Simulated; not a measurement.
Exchange energies: the exact (Fock) value of the Kohn-Sham orbitals and density-functional approximations, in hartree. Species: Fr [Rn] 7s1; B2+ [He] 2s1; Xe [Xe]; Rh4+ [Kr] 4d5. All-electron calculation, non-relativistic Kohn-Sham, exchange-only B88, spin-polarised, spherical densities, point nucleus. Program: a radial shooting solver on a logarithmic mesh with Libxc functionals. Every spin shell is full or empty, so the densities are truly spherical. Functionals are evaluated on that one density, not self-consistently.

| functional | Fr | B2+ | Xe | Rh4+ |
|---|---|---|---|---|
| exact | -394.291 | -3.22077 | -178.992 | -132.591 |
| LDA | -379.69 | -2.7907 | -170.54 | -125.76 |
| B88 | -394.37 | -3.2120 | -179.00 | -132.58 |
| revPBE | -393.11 | -3.2234 | -178.43 | -132.17 |
| PW91 | -394.30 | -3.1907 | -178.95 | -132.52 |
| OPTX | -401.94 | -3.2171 | -181.28 | -134.03 |
| G96 | -395.98 | -3.2180 | -179.60 | -132.99 |
| APBE | -395.04 | -3.2311 | -179.49 | -132.97 |
| revTPSS | -390.61 | -3.2290 | -177.30 | -131.36 |
| MS2 | -391.51 | -3.2358 | -177.88 | -131.84 |
| TASK | -387.22 | -3.1764 | -175.04 | -129.55 |
| MVS | -394.42 | -3.2153 | -179.09 | -132.65 |

Timing: 4 timed runs behind this took 0.06 to 0.28 s of wall time each, on one thread (processor not recorded).
